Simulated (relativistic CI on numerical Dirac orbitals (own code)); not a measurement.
Cf XLIII: q coefficients and field-shift factors

Calculated at this level of theory: Dirac-Coulomb-Breit CI, separate exchange-only KLI orbitals for each configuration, derivatives by finite differences, unscaled Slater integrals, QED left out (own radial code, finite nucleus).

Configurations in the expansion (outside the closed core [Ar] 3d10 4p6): 4s2 4d10 4f10, 4s2 4d9 4f11, 4s2 4d10 4f8 5s2, 4s 4d10 4f11, 4d10 4f12. Levels of other configurations are missing.

With x = (α/α₀)² − 1 an excitation energy changes as ω = ω₀ + qx; K = 2q/ω₀ is the relative enhancement. Terms are leading LS components, so labels can repeat. The field-shift factor is F = δν/δ⟨r²⟩ for the transition from the lowest level.

Lowest level 4s2 4d10 4f10 5I_8.

```tsv
Level	ω₀ (cm⁻¹)	q (cm⁻¹)	F (GHz/fm²)
4s2 4d10 4f10 3G_5	56212.8	244.7	1.67
4s2 4d10 4f10 3D_2	65706.2	-1759	1.63
4s2 4d10 4f10 3H_6	88918.7	16640	4.83
4s2 4d10 4f10 3F_4	104877.8	12010	4.68
4s2 4d10 4f10 3F_4	112715.4	8351	4.45
4s2 4d10 4f10 5I_7	131290.2	135700	21
4s2 4d10 4f10 1D_2	151393.2	29200	8.25
4s2 4d10 4f10 5I_8	163251.4	124600	20.8
4s2 4d10 4f10 5F_5	181942.8	141100	23.2
4s2 4d10 4f10 3G_4	187009.6	134700	22.6
4s2 4d10 4f10 5G_6	189362.2	139400	23.3
4s2 4d10 4f10 3L_9	196858.1	125000	22
4s2 4d10 4f10 5F_3	197267.8	136700	23.1
```

At this charge energies of transitions that change n are usually good to better than 1 %, and those within a shell (Δn = 0) to a few per cent.

Problem. Which transition from the lowest level has the largest |K|?

Solution. 4s2 4d10 4f10 5I_7 at 131290.2 cm⁻¹, K = 2.07.
